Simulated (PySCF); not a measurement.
PySCF was given this input:
```python
from pyscf import gto, scf, cc

mol = gto.Mole()
mol.atom = '''
    C     0.00000000    0.00000000    0.00000000
    H    -0.00000000   -0.00000000   -1.11194657
    H     0.00000000    0.00000000    1.11194657
'''
mol.basis = 'sto-3g'
mol.charge = 1
mol.spin = 1
mol.verbose = 4
mol.build()

mf = scf.UHF(mol)
mf.kernel()

mycc = cc.CCSD(mf, frozen=1)
mycc.kernel()
et = mycc.ccsd_t()
print('E(CCSD(T)) = %.10f' % (mycc.e_tot + et))
```

### Question
What does this run give for the coupled-cluster correlation energy (without the perturbative part), SCF-reference <S^2>, SCF-reference Mulliken (on the basis functions themselves) charges in atom order, SCF-reference HOMO energy?

### Answer

- coupled-cluster correlation energy (without the perturbative part) = -0.0419 Eh
- SCF-reference <S^2> = 0.762
- SCF-reference Mulliken (on the basis functions themselves) charges in atom order = C1 0.39, H2 0.31, H3 0.31
- SCF-reference HOMO energy = -22.37 eV

These values belong to the state on which the SCF converged, which isn't shown to be the lowest.
